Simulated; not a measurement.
Basis-set series for `C[CH2][Ge][SH]`. Charge 0, multiplicity 1. Geometry: relaxed with PBE0-D4/def2-TZVP. It is one conformer, not always the lowest.

```tsv
functional	basis	functions	energy (Eh)	HOMO (eV)	LUMO (eV)
PBE0-D4	def2-TZVPP	236	-2554.58095	-6.55	-2.10
PBE0-D4	def2-QZVPP	453	-2554.64242	-6.59	-2.15
ωB97M-V	def2-TZVPP	236	-2554.88680	-8.65	-0.19
ωB97M-V	def2-QZVPP	453	-2554.94658	-8.69	-0.30
```

Question: Give the rows for def2-SVP. (Estimate.)

Answer: Computed: 
```tsv
functional	basis	functions	energy (Eh)	HOMO (eV)	LUMO (eV)
PBE0-D4	def2-SVP	108	-2554.09442	-6.52	-2.04
ωB97M-V	def2-SVP	108	-2554.39632	-8.61	-0.09
```

Scalar relativity is left out up to krypton.

Wall time of a run on this molecule: PBE0-D4/def2-TZVP vibrational analysis, 73 s. It ran on 4 threads of Intel Xeon 6975P-C. Shared host; development build.
